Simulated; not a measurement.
Isolated molecules relaxed with PBE0-D4/def2-TZVP; ΔE leaves out vibrations. CBS: MP2 limit from def2 TZ/QZ plus the TZ coupled-cluster correction, frozen cores. This one scheme is used for every species. DFT in def2-TZVPP. B3LYP here is the variant with VWN-RPA as its local correlation; programs differ in this. One conformer a species, not always the lowest.

Consider the formal exchange of groups at a B–S bond: `[SiH3]CBS` + `C=C` → `C=CBC[SiH3]` + H₂S.

| level | ΔE (kJ/mol) | difference from CCSD(T)/CBS |
| --- | --- | --- |
| PBE-D4 | 76.5 | 4.3 |
| r2SCAN-D4 | 76.1 | 3.9 |
| PBE0-D4 | 74.7 | 2.5 |
| B3LYP-D4 | 71.5 | -0.7 |
| ωB97X-V | 72.2 | 0.0 |
| ωB97M-V | 71.8 | -0.4 |
| B2PLYP | 74.1 | 1.9 |
| PBE | 78.2 | 6.0 |
| r2SCAN | 76.9 | 4.7 |
| PBE0 | 76.3 | 4.1 |
| B3LYP | 73.9 | 1.7 |
| HF/def2-TZVPP | 68.7 | -3.5 |
| MP2/def2-TZVPP | 74.1 | 1.9 |
| SCS-MP2/def2-TZVPP | 72.1 | -0.1 |
| CCSD/def2-TZVPP | 71.0 | -1.2 |
| CCSD(T)/def2-TZVPP | 72.3 | 0.1 |
| HF/def2-QZVPP | 67.7 | -4.5 |
| MP2/def2-QZVPP | 73.7 | 1.5 |
| SCS-MP2/def2-QZVPP | 71.8 | -0.4 |
| HF/CBS(def2) | 67.6 | -4.6 |
| MP2/CBS(def2) | 74.0 | 1.8 |
| CCSD/CBS(def2) | 70.9 | -1.3 |
| CCSD(T)/CBS | 72.2 | 0 |

Largest T1 diagnostic among the species: 0.013.

In def2-TZVPP, CCSD(T) changes the Hartree–Fock value by +3.6 kJ/mol (the triples alone add +1.3 kJ/mol) and MP2 changes it by +5.4 kJ/mol.

CCSD(T)/CBS has its own doubt, a few kJ/mol and more with outer-core shells, so smaller differences from it don't rank the levels.

Wall-clock times of runs on species here (3 to 14 atoms): B97M-V/def2-TZVPP single point (3 runs), 0.55 to 15 s each on 2 threads; CCSD(T)/def2-TZVPP single point (4 runs), 0.3 s to 7.6 min each on 2 to 4 threads. They ran on AMD EPYC 7R13 or Arm Neoverse V1 (where recorded). Some hosts were shared, so the times are rough. The program was a development build.
